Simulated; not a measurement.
All-electron atom: Mc in [Rn] 5f14 6d10 7s2 7p3 (a chosen configuration; the ground configuration is not known). Calculated with a radial shooting solver on a logarithmic mesh with Libxc functionals: scalar-relativistic Kohn-Sham, LDA (Slater exchange, VWN5 correlation), spin-polarised, spherical densities, point nucleus; open shells are filled with parallel spins first (spin-orbit coupling, left out, can overturn this in heavy ions).

Normalised radial functions P(r) = r R(r), r in bohr:

```
   r/bohr * 6p down, o 6d down (the largest magnitude, 1.18, reaches the edge; | marks zero, & curves that meet)
  0.00115                             &
 0.001858                             &
 0.003027                             o*
 0.004892                             o *
 0.007969                             o  *
  0.01288                             |o   *
  0.02098                             |o    *
   0.0339                             |  &
  0.05523                         *   |     o
  0.08926                      *      |   o
   0.1454                        o    |    *
    0.235                       o     |      *
   0.3828              *              |        o
   0.6186                             |   &
    1.008          o                  |                          *
    1.629          o                  |           *
    2.653                       o     |*
    4.288                            o*
    6.985                             &
    11.29                             &
```

6p down: eigenvalue -85.748 eV, 4 radial nodes at r = 0.0436, 0.124, 0.275, 0.585 bohr, <r> = 1.08 bohr, 90 % of the charge inside 1.53 bohr. 6d down: eigenvalue -21.440 eV, 3 radial nodes at r = 0.114, 0.289, 0.669 bohr, <r> = 1.46 bohr, 90 % of the charge inside 2.16 bohr.

The run behind this needed 0.55 s of wall time on one thread (processor not recorded).
